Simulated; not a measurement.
Am, 95 electrons, occupied as [Rn] 5f7 7s2. All-electron calculation, Dirac Kohn-Sham, PBEsol, spin-unpolarised, spherical densities, point nucleus; open shells fill j = l - 1/2 first. Program: a radial shooting solver on a logarithmic mesh with Libxc functionals.

X-ray form factor f0, the Fourier transform of the density (f0(0) = 95):

sin(theta)/lambda (1/angstrom)  f0 (electrons)
0.05                                    93.360
0.1                                     89.515
0.15                                    84.953
0.2                                     80.263
0.25                                    75.646
0.3                                     71.257
0.4                                     63.521
0.5                                     57.165
0.6                                     51.859
0.8                                     43.387
1                                       36.943
1.25                                    30.712
1.5                                     25.726
2                                       18.663

Timing: the calculation behind this took 0.26 s of wall time on one thread (processor not recorded).
